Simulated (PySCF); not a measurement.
Molecule: Sn(Vi)2(OH)(NH2), SMILES [Sn]([OH])([CH]=C)([CH]=C)[NH2] (C4H9NOSn), singlet. Atoms near the plane z = 0.6 Å, at the GFN2-xTB optimised geometry (x, y, z in Å): C2 (1.0, -1.2, 0.0), Sn3 (-1.2, -1.2, 0.0), N4 (-2.1, 0.7, 0.0), H10 (1.4, -0.9, 0.9), H11 (-1.4, 1.4, 0.2), H12 (-2.8, 0.8, 0.7).

Computed with PBE0/def2-TZVP, def2 effective core potentials past Kr run with PySCF. The core electrons that the potentials of Sn replace are not part of the density. The values are rescaled to run from 0 to 1.

```
|0000000000000000000000000000000|
|0000000000000000000000000000000|
|0000000000000000000000000000000|
|0000000000000000000000000000000|
|0000000000000000000000000000000|
|0000000000000000000000000000000|
|0000000000110000000000000000000|
|0000001122222100000000000000000|
|0000012233443210000000000000000|
|0000233445554321000000000000000|
|0001345566776431000000000000000|
|0002456777776532100000000000000|
|0012467888876532111110000000000|
|0013468988876543222222100000000|
|0012457888776543344433210000000|
|0002345677776554555554321000000|
|0001234566777665667765431000000|
|0000123556788766778876532000000|
|0000123467899877788886532100000|
|0000124567899877788876532100000|
|0000234567888766677765432100000|
|0000234566777665666654321100000|
|0000123456665554555544321000000|
|0000123445554443344433210000000|
|0000012334443332223222110000000|
|0000011223332221111111000000000|
|0000000111211100000000000000000|
|0000000000000000000000000000000|
|0000000000000000000000000000000|
|0000000000000000000000000000000|
|0000000000000000000000000000000|
```
Scale: ten equal steps from 0.000 (start of '0') to 1.00 (end of '9'), in the order '0123456789'; x runs from -5.00 to 5.00, y from -5.00 (bottom) to 5.00 (top).

Q: Which quantity is mapped?
A) log10 of the electron density
B) deformation density (molecule minus spherical neutral atoms)
C) electrostatic potential
D) electron localisation function

A: A, log10 of the electron density. In full: log10 of the electron density (e/bohr³), floored at −4.
